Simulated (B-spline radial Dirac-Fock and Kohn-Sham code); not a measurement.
# 2s emission of Rf

System: atomic rutherfordium, [Rn] 5f14 6d2 7s2 (predicted ground configuration).

Model: independent-particle rates on relativistic LDA orbitals of the hole state (multipoles up to L = 3, Coulomb Auger matrix elements, transition energies from Dirac-Fock). Program: an atomic code on a B-spline grid.

```tsv
line	multipole	energy (eV)	rate (s⁻¹)	share (%)	tabulated share (%)
L1-L3	E1	8105.5	7.93e+14	11.1	11.2
Lβ4 (L1-M2)	E1	23245.8	2.64e+15	37.0	37.0
Lβ3 (L1-M3)	E1	24945.8	1.53e+15	21.5	21.3
L1-M4	E2	25648.5	1.58e+14	2.21	2.22
L1-M5	E2	25961.1	2.32e+14	3.26	3.27
Lγ2 (L1-N2)	E1	28924.3	7.35e+14	10.3	10.4
Lγ3 (L1-N3)	E1	29397.5	5.34e+14	7.49	7.46
L1-N4	E2	29734.6	2.96e+13	0.415	0.425
L1-N5	E2	29816.6	4.79e+13	0.671	0.687
L1-N6	E3	30261.6	7.95e+11	0.0111	–
L1-N7	E3	30284.3	9.51e+11	0.0133	–
L1-O2	E1	30523.5	2.02e+14	2.83	2.82
Lγ4 (L1-O3)	E1	30647.8	1.51e+14	2.11	2.08
L1-O4	E2	30784.7	6.31e+12	0.0885	–
L1-O5	E2	30803.2	1.03e+13	0.145	–
L1-P2	E1	30926.5	3.63e+13	0.509	–
L1-P3	E1	30947.8	2.35e+13	0.330	–
```

The listed lines hold 100.0 % of the radiative rate. The radiative width is 4.70 eV in the length form and 4.74 eV in the velocity form; the two differ because the transition energies are not eigenvalue differences of the potential that gave the orbitals. Tabulated shares: Scofield radiative rates as tabulated in xraylib 4.2.

Values without a named source are computed, but for edge energies of neutral atoms, which are taken from tables.
